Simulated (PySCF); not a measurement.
Someone meant to run PBE0/def2-SVP in PySCF on HO₃W (SMILES [O]=[W](=[O])[OH]), doublet, at a GFN2-xTB geometry (such geometries of metal compounds can be far from the true shape) (the multiplicity is a formal guess) (core potentials on W).

The PySCF input:
```python
from pyscf import gto, scf, dft

mol = gto.M(
    atom='''
W     0.014561   -0.017142    0.012853
O     1.583558   -0.431956   -0.475748
O    -0.526984   -0.811941    1.408410
O    -0.998428    1.175441   -0.881335
H    -1.542666    1.816169   -1.361747
''',
    basis='def2-svp',
    ecp={'W': 'def2-svp'},
    charge=0,
    spin=1,
    verbose=4,
)

mf = dft.UKS(mol)
mf0 = mf
mf = mf0.density_fit(auxbasis='def2-universal-jkfit')
mf0.xc = 'pbe0'
mf.kernel()
```

What the program printed (banner, timings and long lists left out):

```
PySCF version 2.14.0

[INPUT] verbose = 4
[INPUT] num. atoms = 5
[INPUT] num. electrons = 39
[INPUT] charge = 0
[INPUT] spin (= nelec alpha-beta = 2S) = 1
[INPUT] symmetry False subgroup None
[INPUT] Mole.unit = angstrom
[INPUT] Symbol           X                Y                Z      unit          X                Y                Z       unit  Magmom
[INPUT]  1 W      0.014561000000  -0.017142000000   0.012853000000 AA    0.027516302100  -0.032393685227   0.024288649879 Bohr   0.0
[INPUT]  2 O      1.583558000000  -0.431956000000  -0.475748000000 AA    2.992490922364  -0.816278537863  -0.899033424310 Bohr   0.0
[INPUT]  3 O     -0.526984000000  -0.811941000000   1.408410000000 AA   -0.995855432028  -1.534346119305   2.661509171099 Bohr   0.0
[INPUT]  4 O     -0.998428000000   1.175441000000  -0.881335000000 AA   -1.886755475097   2.221261565585  -1.665481773994 Bohr   0.0
[INPUT]  5 H     -1.542666000000   1.816169000000  -1.361747000000 AA   -2.915216241678   3.432062005925  -2.573328880948 Bohr   0.0

nuclear repulsion = 145.952769398974
number of shells = 33
number of NR pGTOs = 136
number of NR cGTOs = 79
basis = def2-svp
ecp = {'W': 'def2-svp'}

******** <class 'pyscf.df.df_jk.DFUKS'> ********
method = DFUKS
initial guess = minao
damping factor = 0
level_shift factor = 0
DIIS = <class 'pyscf.scf.diis.CDIIS'>
diis_start_cycle = 1
diis_space = 8
diis_damp = 0
SCF conv_tol = 1e-09
SCF conv_tol_grad = None
SCF max_cycles = 50
direct_scf = False
number electrons alpha = 20  beta = 19
XC library pyscf.dft.libxc version 7.1.2
    S. Lehtola, C. Steigemann, M. J. T. Oliveira, and M. A. L. Marques,  SoftwareX 7, 1–5 (2018)
XC functionals = LDA,VWN
    P. A. M. Dirac,  Math. Proc. Cambridge Philos. Soc. 26, 376 (1930)
    F. Bloch,  Z. Phys. 57, 545 (1929)
    S. H. Vosko, L. Wilk, and M. Nusair,  Can. J. Phys. 58, 1200 (1980)
radial grids:
    Treutler-Ahlrichs [JCP 102, 346 (1995); DOI:10.1063/1.469408] (M4) radial grids

becke partition: Becke, JCP 88, 2547 (1988); DOI:10.1063/1.454033
pruning grids: <function nwchem_prune>
grids dens level: 3
symmetrized grids: False
atomic radii adjust function: <function treutler_atomic_radii_adjust>
small_rho_cutoff = 0
Set gradient conv threshold to 3.16228e-05
tot grids = 76368
init E= -279.444018440192

cycle= 1 E= -290.982877474924  delta_E= -11.5  |g|= 1.24  |ddm|= 5.15
cycle= 2 E= -281.449533544976  delta_E= 9.53  |g|= 4.11  |ddm|= 4.39
cycle= 3 E= -291.009890566286  delta_E= -9.56  |g|= 1.17  |ddm|= 4.18
cycle= 4 E= -291.519036408027  delta_E= -0.509  |g|= 0.454  |ddm|= 1.06
cycle= 5 E= -291.592602656312  delta_E= -0.0736  |g|= 0.147  |ddm|= 0.47
cycle= 6 E= -291.602586438899  delta_E= -0.00998  |g|= 0.0278  |ddm|= 0.194
cycle= 7 E= -291.602970665208  delta_E= -0.000384  |g|= 0.00981  |ddm|= 0.0393
cycle= 8 E= -291.603013624024  delta_E= -4.3e-05  |g|= 0.00345  |ddm|= 0.00734
cycle= 9 E= -291.603018622918  delta_E= -5e-06  |g|= 0.000703  |ddm|= 0.00238
cycle= 10 E= -291.603018748681  delta_E= -1.26e-07  |g|= 0.000438  |ddm|= 0.000671
cycle= 11 E= -291.603018799334  delta_E= -5.07e-08  |g|= 0.000261  |ddm|= 0.000432
cycle= 12 E= -291.603018826721  delta_E= -2.74e-08  |g|= 1.77e-05  |ddm|= 0.000174
cycle= 13 E= -291.603018826921  delta_E= -2e-10  |g|= 2.94e-06  |ddm|= 2.39e-05
Extra cycle  E= -291.603018826924  delta_E= -2.44e-12  |g|= 6.11e-06  |ddm|= 6.88e-06
converged SCF energy = -291.603018826924  <S^2> = 0.75400362  2S+1 = 2.0039996
```

### Question
Why isn't this the intended calculation, and what should change?

### Answer
xc was set on the first object after density_fit() had made a second one. The run ends without an error, but with the wrong result: -291.60302 Eh against -293.02887 Eh for the correct input (894.7 kcal/mol). Signs: functional in use LDA,VWN in place of pbe0; <S^2> 0.75 in place of 0.76. Mend: set xc ahead of density_fit(), or drop density_fit() as below; the PBE0 values above are from this input, without density fitting.
```diff
 mf = dft.UKS(mol)
-mf0 = mf
-mf = mf0.density_fit(auxbasis='def2-universal-jkfit')
-mf0.xc = 'pbe0'
+mf.xc = 'pbe0'
 mf.kernel()
```
